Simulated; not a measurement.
A set of 12 reactions (ligand exchange), with CCSD(T)/CBS values in kJ/mol:

```tsv
reaction	ΔE
`CBC=[Se]` + `[SiH3]S` → `CBS[SiH3]` + `C=[Se]`	-63.5
`CB(C)O[SiH3]` + `[NH2][Zn][OH]` → `[NH2][Zn][O][SiH3]` + `CB(C)O`	-27.4
`F[Si](Cl)(Cl)I` + H–F → `F[Si](F)(Cl)I` + HCl	-47.1
`[F][GeH2][SH]` + `C[SeH]` → `C[Se][GeH2][F]` + H₂S	-14.5
`C[Si](N)(S)Cl` + CH₃OH → `CO[Si](C)(N)Cl` + H₂S	-49.1
`C[SiH2][GeH2][PH2]` + `C1N[SiH2]1` → `PN1C[SiH2]1` + `C[SiH2][GeH3]`	32.7
`N#CC[SiH3]` + `[OH][In]([F])[F]` → `[F][In]([F])[O][SiH3]` + `CC#N`	-103.7
`[CH3][Cd][NH2]` + HCl → `[CH3][Cd][Cl]` + NH₃	-145.4
`CB[SiH2]C` + `[SH][GaH2]` → `C[SiH2][S][GaH2]` + `BC`	-88.7
`BN([SiH3])CC` + `BN` → `BNB` + `CCN[SiH3]`	44.7
`[CH3][Y]([F])[F]` + NH₃ → `[CH3][Y]([NH2])[F]` + H–F	128.1
`[SiH3]C1(Cl)C=C1` + `BNC` → `BN(C)[SiH3]` + `ClC1C=C1`	-38.5
```

Calculated with an electronic-structure code (gas phase, PBE0-D4/def2-TZVP geometries, no zero-point term in ΔE). CCSD(T)/CBS adds triple-zeta CCSD(T) − MP2 to the extrapolated MP2 energy (def2 sets, frozen cores). This one scheme is used for every species. Functionals use def2-TZVPP. B3LYP here is the variant with VWN-RPA as its local correlation; programs differ in this. def2 core potentials past Kr. For Cd, Ga, Ge, I, In, Se, Y outer-core shells are correlated without core-valence functions, which leaves a few kJ/mol of doubt a bond. Scalar relativity is left out up to krypton. One conformer a species, not always the lowest.

Problem. Give the mean, mean absolute and largest difference (level minus CCSD(T)/CBS, kJ/mol) for: PBE-D4, PBE0-D4, B3LYP-D4, ωB97X-V, PBE, PBE0, B3LYP, HF/def2-TZVPP, MP2/def2-TZVPP, SCS-MP2/def2-TZVPP, HF/def2-QZVPP, MP2/def2-QZVPP, HF/CBS(def2), MP2/CBS(def2). (Estimate.)

Solution. The program gave:
| level | mean | mean absolute | largest |
| --- | --- | --- | --- |
| PBE-D4 | 8.5 | 8.5 | 19.4 |
| PBE0-D4 | 4.0 | 4.6 | 11.5 |
| B3LYP-D4 | 1.0 | 3.1 | 8.3 |
| ωB97X-V | 0.1 | 3.4 | 9.8 |
| PBE | 8.1 | 8.1 | 18.3 |
| PBE0 | 3.7 | 5.4 | 10.6 |
| B3LYP | 0.4 | 5.3 | -11.2 |
| HF/def2-TZVPP | -12.1 | 14.6 | -32.1 |
| MP2/def2-TZVPP | -0.6 | 2.9 | 9.1 |
| SCS-MP2/def2-TZVPP | -2.6 | 4.1 | 6.7 |
| HF/def2-QZVPP | -12.4 | 15.6 | -31.7 |
| MP2/def2-QZVPP | -0.5 | 2.6 | -10.6 |
| HF/CBS(def2) | -12.5 | 15.7 | -31.6 |
| MP2/CBS(def2) | -0.2 | 2.7 | -12.3 |

The largest T1 diagnostic in the set is 0.018, for `CBC=[Se]` (customary mark 0.02).

CCSD(T)/CBS is a level of theory with its own doubt, and the functionals carry their triple-zeta basis error, so these figures describe this set and don't rank the functionals.

Wall-clock times of runs on species here (2 to 15 atoms): PBE-D4/def2-TZVPP single point (44 runs), 0.2 to 11 s each on 2 to 4 threads, plus one NVIDIA H100 GPU for one of the runs; wB97X-V/def2-TZVPP single point (44 runs), 0.4 to 39 s each on 2 to 4 threads, plus one NVIDIA H100 GPU for one of the runs; CCSD(T)/def2-QZVPP single point (10 runs), 0.75 to 87 s each on 2 to 4 threads, plus one NVIDIA H100 GPU for 2 of the runs; PBE0-D4/def2-TZVP vibrational analysis (39 runs), 1.2 s to 7.2 min each on 2 to 4 threads, plus one NVIDIA H100 GPU for one of the runs. They ran on various AMD EPYC, Arm Neoverse and Intel Xeon processors (where recorded). Some hosts and some GPUs were shared, and the program was a development build.
